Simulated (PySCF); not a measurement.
Cost of excited-state runs on SMILES [SiH3][C@H]1CC[Si@@H]1[SiH2]Cl, C₃H₁₁ClSi₃

Bonds (- single, = double, # triple, : aromatic): Si1-C2, C2-C3, C3-C4, C4-Si5, Si5-Si6, Si6-Cl7, Si5-C2. Si1 carries H8, H9, H10; C2 carries H11; C3 carries H12, H13; C4 carries H14, H15; Si5 carries H16; Si6 carries H17, H18. Stereochemistry as in [SiH3][C@H]1CC[Si@@H]1[SiH2]Cl. H12, H15 are cis to Si1 on the ring; H18 is pro-R; H17 is pro-S; H13, H14 are trans to Si1 on the ring.

PySCF with density fitting, on 1 thread of an Arm Neoverse V2, shared host. Command: `OMP_NUM_THREADS=1 python excited_run.py task.json out`

Question: How long does this run take, and how much memory?
- circular dichroism and optical rotation, PBE0/def2-SVPD; 12 states

Answer: 
| run | level | basis functions | wall time | peak memory (GiB) |
| --- | --- | --- | --- | --- |
| circular dichroism and optical rotation | PBE0/def2-SVPD | 247 | 2.1 min | 1.1 |

Times from a shared host are rough.
